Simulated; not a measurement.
Reactions of CH$_{5}$FN$_{2}$OSi (`C=N[Si](N)(O)F`).

Calculated with an electronic-structure code (gas phase, PBE0-D4/def2-TZVP geometries, no zero-point term in ΔE). CCSD(T)/CBS is the MP2 limit (def2-TZVPP, def2-QZVPP) plus CCSD(T) − MP2 in def2-TZVPP, frozen cores. This one scheme is used for every species. DFT in def2-TZVPP. B3LYP here is the variant with VWN-RPA as its local correlation; programs differ in this. Elements past krypton have def2 core potentials. For Br, Ta outer-core shells are correlated without core-valence functions, which leaves a few kJ/mol of doubt a bond. Scalar relativity is left out up to krypton. One conformer a species, not always the lowest.

```csv
reaction,B3LYP-D4 (kcal/mol),r2SCAN-D4 (kcal/mol),HF/CBS(def2) (kcal/mol),ωB97M-V (kcal/mol)
`C=N[Si](N)(O)F` + HCl → `C=N[Si](O)(F)Cl` + NH₃,-7.7,-8.6,-7.3,-7.8
`C=N[Si](N)(O)F` + `B[S][AlH][NH2]` → `BS[Si](N)(O)F` + `C=[N][AlH][NH2]`,6.3,6.5,9.6,7.4
`C=N[Si](N)(O)F` + `[NH]=[Ta]([NH2])([OH])[Cl]` → `C=N[Si](N)(N)F` + `[NH]=[Ta]([OH])([OH])[Cl]`,-1.2,-1.3,-0.7,-1.4
`C=N[Si](N)(O)F` → `N[SiH](F)/N=C/O`,22.4,21.3,25.2,22.7
`C=N[Si](N)(O)F` + `F[SiH3]` → `N[SiH](O)F` + `C=N[SiH2]F`,-0.5,-0.4,-0.2,-0.4
`C=N[Si](N)(O)F` + `ClC1O[SiH2]1` → `C=N[SiH](N)O` + `FC1(Cl)O[SiH2]1`,52.6,52.4,56.6,52.5
`C=N[Si](N)(O)F` + `CCB(F)Br` → `CC[Si](N)(O)F` + `C=NB(F)Br`,-4.9,-4.2,-0.3,-3.3
`C=N[Si](N)(O)F` + HCl → `N[Si](O)(F)Cl` + `C=N`,-11.9,-13.1,-12.7,-12.9
`C=N[Si](N)(O)F` + H₂ → `C=N[SiH](N)O` + H–F,34.8,36.4,35.1,34.9
`C=N[Si](N)(O)F` + H–F → `N[Si](O)(F)F` + `C=N`,-24.9,-26.1,-29.9,-25.6
```

Give the CCSD(T)/CBS values in the same order. (Estimate.)

Computed: -7.8, 8.1, -0.3, 24.8, -0.5, 54.9, -2.5, -12.8, 33.7, -25.3 kcal/mol.

Largest T1 diagnostic: 0.018, for `[NH]=[Ta]([OH])([OH])[Cl]`.

Wall times of runs on species here (2 to 14 atoms): PBE0-D4/def2-TZVPP single point (25 runs), 0.05 to 18 s each on 2 to 4 threads, plus one NVIDIA H100 GPU for one of the runs; PBE0-D4/def2-TZVP vibrational analysis (20 runs), 0.15 s to 3.4 min each on 2 to 4 threads. They ran on various AMD EPYC, Arm Neoverse and Intel Xeon processors (where recorded). Some hosts and some GPUs were shared with other jobs. The program was a development build.
